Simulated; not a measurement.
An input meant for GeHMe3 (C3H10Ge) (charge 0, singlet).

```yaml
crystal:
  periodic: [false, false, false]
  atoms:
    - {symbol: C, position_ang: [1.862271, 0.005305, -0.126705]}
    - {symbol: C, position_ang: [-0.936551, 1.610111, -0.120534]}
    - {symbol: C, position_ang: [-0.926893, -1.616157, -0.113288]}
    - {symbol: Ge, position_ang: [0.001848, 0.001207, 0.524779]}
    - {symbol: H, position_ang: [0.007089, 0.004565, 2.085397]}
    - {symbol: H, position_ang: [2.404726, 0.899862, 0.238422]}
    - {symbol: H, position_ang: [1.881258, 0.014716, -1.235026]}
    - {symbol: H, position_ang: [2.403166, -0.896310, 0.223106]}
    - {symbol: H, position_ang: [-1.984305, 1.624900, 0.239786]}
    - {symbol: H, position_ang: [-0.949060, 1.629181, -1.228820]}
    - {symbol: H, position_ang: [-0.432496, 2.529512, 0.237843]}
    - {symbol: H, position_ang: [-1.975956, -1.633205, 0.243100]}
    - {symbol: H, position_ang: [-0.420075, -2.530759, 0.253391]}
    - {symbol: H, position_ang: [-0.935012, -1.642927, -1.221451]}
basis:
  gaussian: {orbitals: def2-mTZVPP}
total_charge: 4
hamiltonian: {xc: {name: BHLYP}}
scf: {omitted_lower_state_checks: [starts]}
output: {forces: true}
```

```sh
$ dft run in.yaml --threads 4 --pin off --events-out ev --progress --plain --max-ram 4787MiB
```

Shortened log:

```
Functional definition: BHLYP
1358 factors; integrals over basis functions are off by at most 1.3e-3 eV
mean field evaluation 1: about -59687.9467 eV, gradient 9.6e1 eV
mean field evaluation 2: about -59628.9337 eV, gradient 1.3e2 eV
mean field evaluation 4: about -59710.4978 eV, gradient 1.3e1 eV
mean field evaluation 8: about -59712.0999 eV, gradient 4.7e0 eV
mean field evaluation 16: about -59712.6638 eV, gradient 3.9e-1 eV
mean field evaluation 32: about -59712.6734 eV, gradient 1.4e-4 eV
mean field -59712.67344645 eV, -2194.4002744533 hartree, gradient 2.8e-5 eV, S^2 0.000000; 0 other end points of the search recorded, 0 dependent functions left out
reference -59712.67361317 eV, -2194.4002805801 hartree; 28, 28 occupied and 115, 115 virtual orbitals, 1358 factors
Total energy: -59712.67361317 eV, -2194.4002805801 hartree
Atom 0 at     1.862271     0.005305    -0.126705 Å, force     4.659151    -1.208623    -5.111249 eV/Å
Atom 1 at    -0.936551     1.610111    -0.120534 Å, force    -4.668313     8.018070    -2.664822 eV/Å
Atom 2 at    -0.926893    -1.616157    -0.113288 Å, force    -1.283354    -4.671703    -5.103145 eV/Å
Atom 3 at     0.001848     0.001207     0.524779 Å, force     1.241156    -2.092167     5.210897 eV/Å
Atom 4 at     0.007089     0.004565     2.085397 Å, force    -0.786527     1.362354     1.281583 eV/Å
Atom 5 at     2.404726     0.899862     0.238422 Å, force    -1.287747     2.126226     1.645799 eV/Å
Atom 6 at     1.881258     0.014716    -1.235026 Å, force    -0.117185    -0.337219    -0.040410 eV/Å
Atom 7 at     2.403166    -0.896310     0.223106 Å, force    -0.767660    -1.631510     0.682591 eV/Å
Atom 8 at    -1.984305     1.624900     0.239786 Å, force    -0.514180    -1.345070     1.454315 eV/Å
Atom 9 at    -0.949060     1.629181    -1.228820 Å, force     1.153281    -1.981855    -1.095156 eV/Å
Atom 10 at    -0.432496     2.529512     0.237843 Å, force     1.424524    -0.214251     1.449252 eV/Å
Atom 11 at    -1.975956    -1.633205     0.243100 Å, force    -1.205458     2.191320     1.589733 eV/Å
Atom 12 at    -0.420075    -2.530759     0.253391 Å, force     1.816894    -0.143217     0.723905 eV/Å
Atom 13 at    -0.935012    -1.642927    -1.221451 Å, force     0.335417    -0.072354    -0.023294 eV/Å
Dipole moment:    -0.100178     0.167625    -0.536850 e Å
Checks for a lower state left out: starts
```

Question: Something in this input is off. What?

Answer: The charge is far from what the species holds (4 typed, 0 meant). The run converged. The result belongs to that input, not to the species as meant.

Cost: the calculation behind this (14 atoms in its input) took 3.6 s on 4 threads of Arm Neoverse V1. The host was shared, so the time is rough. The program was a development build.
